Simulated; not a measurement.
Conformers of CH5FGeO2, SMILES `C[O][GeH]([OH])[F]`, each relaxed with PBE0-D4/def2-TZVP. CBS adds the triple-zeta coupled-cluster correction to the MP2 limit.

Outer-core shells of Ge are correlated without core-valence functions. Scalar relativity is left out up to krypton. Spin–orbit coupling is left out.

Not all of them had a frequency check.

Conformer A:

Z-matrix (Å, degrees):
```
C
O 1 1.415
H 1 1.096 2 111.8
H 1 1.094 2 111.8 3 122.2
H 1 1.091 2 107.5 3 -118.6
Ge 2 1.754 1 120.6 3 -64.7
F 6 1.735 2 105.8 1 -50.1
O 6 1.746 2 107.0 1 -167.2
H 6 1.524 2 116.4 1 69.2
H 8 0.961 6 112.6 2 38.2
```

Conformer B:

Z-matrix (Å, degrees):
```
C
O 1 1.413
H 1 1.097 2 112.1
H 1 1.096 2 112.0 3 122.2
H 1 1.091 2 107.6 3 -118.7
Ge 2 1.755 1 119.6 3 -60.6
F 6 1.723 2 102.3 1 178.7
O 6 1.756 2 111.7 1 -65.2
H 6 1.525 2 115.0 1 58.5
H 8 0.961 6 113.1 2 -57.4
```

Conformer C:

Z-matrix (Å, degrees):
```
C
O 1 1.416
H 1 1.095 2 111.7
H 1 1.095 2 111.3 3 122.1
H 1 1.091 2 107.5 3 -119.1
Ge 2 1.746 1 120.6 3 -51.8
F 6 1.738 2 109.0 1 -65.2
O 6 1.758 2 110.5 1 48.8
H 6 1.520 2 108.4 1 174.9
H 8 0.961 6 112.0 2 -118.6
```

Task: Which is lowest in electronic energy at CCSD(T)/CBS (frozen core, def2 sets), and by how much? (Best estimate.)

Result: Computed: C; A lies 1.1 kJ/mol higher, B lies 5.1 kJ/mol higher. Gaps under about 2 kJ/mol don't settle the order.

Task: Give the energies relative to C (kJ/mol) with B3LYP-D4/def2-TZVPP, B2PLYP/def2-TZVPP, PBE0/def2-TZVPP, MP2/def2-TZVPP, CCSD/def2-TZVPP, HF/def2-QZVPP, HF/CBS(def2). (An estimate is asked.)

Result: the program gave:
```tsv
level	A	B
B3LYP-D4/def2-TZVPP	1.4	5.4
B2PLYP/def2-TZVPP	0.9	4.8
PBE0/def2-TZVPP	0.8	4.6
MP2/def2-TZVPP	0.9	4.4
CCSD/def2-TZVPP	0.7	4.3
HF/def2-QZVPP	0.2	4.2
HF/CBS(def2)	0.2	4.2
```

B3LYP here is the variant with VWN-RPA as its local correlation; programs differ in this.

Wall-clock times of runs on species here (10 atoms): PBE0-D4/def2-TZVPP single point (3 runs), 3.2 to 4.4 s each on 2 to 4 threads; MP2/def2-QZVPP single point (3 runs), 7 to 26 s each on 2 to 4 threads, plus one NVIDIA H100 GPU for 2 of the runs; CCSD(T)/def2-TZVPP single point (3 runs), 7 s to 4.8 min each on 2 to 4 threads, plus one NVIDIA H100 GPU for 2 of the runs; PBE0-D4/def2-TZVP vibrational analysis, 2.7 min on 4 threads. The processor was AMD EPYC 7R13 (where recorded). Some hosts and some GPUs were shared, so the times are rough. The program was a development build.
